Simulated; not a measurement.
Reactions of C₃H₉FSi, SMILES `FCCC[SiH3]`.

Gas-phase electronic energies from the program, PBE0-D4/def2-TZVP geometries. CCSD(T)/CBS adds triple-zeta CCSD(T) − MP2 to the extrapolated MP2 energy (def2 sets, frozen cores). This one scheme is used for every species. def2 core potentials past Kr. For In outer-core shells are correlated without core-valence functions, which leaves a few kJ/mol of doubt a bond. Each species was taken in one conformer, which may not be the lowest.

(1) Order these by ΔE at CCSD(T)/CBS, lowest first. (Estimate.)
A. `FCCC[SiH3]` + `C[SiH2]O[SiH3]` → `[SiH3]O[SiH2][SiH3]` + `CCCCF`
B. `FCCC[SiH3]` + `F[C@H]1O[C@@H]1Cl` → `F[C@H]1O[C@H]1[SiH3]` + `FCCCCl`
C. `FCCC[SiH3]` + `C=NCS` → `C=NCS[SiH3]` + `CCCF`
D. `FCCC[SiH3]` + `C[O][In]([F])[Cl]` → `[F][In]([Cl])[O][SiH3]` + `CCCCF`

Largest T1 diagnostic: 0.016, for `C[O][In]([F])[Cl]`.

Results:

(1) D (-171.0 kJ/mol), C (-67.7 kJ/mol), B (-0.5 kJ/mol), A (+45.9 kJ/mol).

Wall times of runs on species here: PBE0-D4/def2-TZVP vibrational analysis (9 runs), 71 s to 6.1 min each. They ran on 2 to 4 threads of various Arm Neoverse and Intel Xeon processors (where recorded). Some shared hosts; development build.
